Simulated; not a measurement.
Values are calculated unless marked as measured or tabulated.
All-electron atom: Ds I in [Hg] 5f14 6p4 6d9 7s1 6f2 (a chosen configuration; the ground configuration is not known).

Code: a radial shooting solver on a logarithmic mesh with Libxc functionals. Model: Dirac Kohn-Sham, PBE, spin-unpolarised, spherical densities, finite nucleus; open shells fill j = l - 1/2 first; Fermi nuclear charge, rms radius 6.05 fm (estimated from 0.836 A^(1/3) + 0.57 fm).

Energy parts (eV):
| part | energy |
|---|---|
| total | -1226089.30 |
| kinetic | 1714945.10 |
| electron-nucleus | -3360998.25 |
| Hartree | 438376.97 |
| exchange-correlation | -18413.13 |

Orbitals (lengths in bohr, moments of r in powers of bohr; <r^-3> diverges for s and p1/2; r(max) is where P^2 peaks; r(90%) holds 90 % of the orbital's charge):
orbital  occ.  eigenvalue (eV)   <r^-3>  r(90%)    r(max)   <1/r>
1s1/2       2        -182212.9        -  0.0193  0.005544   177.5
2s1/2       2        -36700.02        -  0.0673   0.03588   47.25
2p1/2       2        -35742.69        -  0.0569   0.02368   47.81
2p3/2       4        -25958.11    69090  0.0743   0.03533   28.13
3s1/2       2        -9788.702        -   0.164    0.1030   16.63
3p1/2       2        -9318.614        -   0.156   0.09384   16.67
3p3/2       4        -6963.593    18610   0.188    0.1165   11.44
3d3/2       4        -6221.811     3368   0.167   0.08816   11.34
3d5/2       6        -5809.954     2277   0.175   0.09375   10.53
4s1/2       2        -2773.668        -   0.340    0.2282   7.087
4p1/2       2        -2544.335        -   0.338    0.2225   7.011
4p3/2       4        -1878.670     5407   0.396    0.2640   5.230
4d3/2       4        -1520.091    953.8   0.394    0.2501   5.062
4d5/2       6        -1410.437    622.0   0.409    0.2609   4.774
4f5/2       6        -939.2769    168.1   0.393    0.2139   4.557
4f7/2       8        -907.2764    152.8   0.400    0.2185   4.449
5s1/2       2        -714.7481        -   0.663    0.4561   3.264
5p1/2       2        -613.3435        -   0.680    0.4608   3.162
5p3/2       4        -426.0129     1513   0.799    0.5397   2.472
5d3/2       4        -277.8671    239.2   0.864    0.5597   2.266
5d5/2       6        -251.0358    152.6   0.902    0.5824   2.147
5f5/2       6         -78.1410    29.44    1.12    0.6343   1.758
5f7/2       8         -72.7400    26.23    1.15    0.6472   1.712
6s1/2       2        -136.6474        -    1.37    0.9124   1.436
6p1/2       2        -101.0985        -    1.48    0.9612   1.324
6p3/2       2         -63.4674    284.4    1.82     1.155   1.029
6d3/2       4         -23.1997    28.42    2.45     1.395  0.7803
6d5/2       5         -20.1283    17.06    2.62     1.475  0.7288
6f5/2       2          -0.5955  0.01552    15.4     9.248  0.1157
6f7/2       0          -0.5931  0.01426    15.4     9.274  0.1151
7s1/2       1         -20.3771        -    3.32     2.075  0.5537

The highest occupied level is 6f5/2 at -0.595 eV. The electron density at the nucleus is 2.917e+07 e/bohr^3.

Cost: the run behind this took 0.12 s on one thread (processor not recorded).
